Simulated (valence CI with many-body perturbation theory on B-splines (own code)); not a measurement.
The numbers below are computed, except where a source is named.
## Yb⁶⁴⁺: what the settings do

Level of theory: valence CI with perturbative core correlation (CI+MBPT): four valence electrons over a frozen Dirac-Fock core [He], a basis of 6 s, 6 p, 5 d, 3 f, 1 g functions for each j, with the one-electron correlation potential Σ1, the two-electron term Σ2, the three-electron term Σ3, Breit, model QED; selected CI, second order for the rest, scaled by the run's own slope (own B-spline code, finite nucleus).

The last digits are not significant, and no measured levels were compared; by estimate large intervals hold to a few tenths of a per cent, small ones and those within an open d or f shell to about a per cent.

The reference run has the lowest level (2s^2 2p1/2^2) J=0 and an ionisation energy of 16192.8 eV. Its largest variational space holds 9132 state functions.

Levels are named by their leading jj configuration (3d3/2^4 stands for four electrons in 3d with j = 3/2), which in mixed levels can hold well under half, so a name can repeat and another be missing. Letters in brackets count levels of one name in rising energy.

Changed runs:
A. correlating orbitals by l 3 3 3 2 1 → 3 4 1 2 2; cutoff of virtual states (hartree) 9800 → 257000
B. cutoff of virtual states (hartree) 9800 → 257000
C. Breit term on → off
D. scale of Σ2 1 → 3 (bad on purpose)

Excitation energies of the reference run in cm⁻¹, and shifts in cm⁻¹:

| Level | Reference | A | B | C | D |
| --- | --- | --- | --- | --- | --- |
| (2s^2 2p1/2 2p3/2) J=1 | 8802090 | -33 | +146 | +135064 | -674 |
| (2s^2 2p1/2 2p3/2) J=2 | 8947790 | +20 | +147 | +190760 | -127 |
| (2s 2p1/2^2 2p3/2) J=2 | 11028300 | +170 | +286 | +50675 | -3419 |
| (2s 2p1/2^2 2p3/2) J=1 | 11690800 | +407 | +289 | +29811 | -5995 |
| (2s^2 2p3/2^2) J=2 | 17919200 | +138 | +297 | +290396 | -194 |
| (2s^2 2p3/2^2) J=0 | 18388100 | +370 | +298 | +229811 | +977 |
| (2s 2p1/2 2p3/2^2) J=2 [a] | 19614800 | +78 | +427 | +167625 | -2625 |
| (2s 2p1/2 2p3/2^2) J=3 | 19963500 | +178 | +431 | +252306 | -3058 |
| (2s 2p1/2 2p3/2^2) J=0 | 20422400 | +462 | +429 | +123090 | -2057 |
| (2s 2p1/2 2p3/2^2) J=1 [a] | 20593700 | +380 | +435 | +159283 | -6941 |
| (2s 2p1/2 2p3/2^2) J=2 [b] | 20671300 | +443 | +434 | +213317 | -5982 |
| (2s 2p1/2 2p3/2^2) J=1 [b] | 20703200 | +489 | +434 | +153946 | -3964 |
| Ionisation energy (eV) | 16192.8 | -0.038 | +0.029 | +32.7 | -0.057 |

Time and hardware: 5 timed runs behind this took 6.7 to 7.8 s of wall time each (median 7.4 s), on one thread of Arm Neoverse V1. The hosts were shared, so the times are rough.
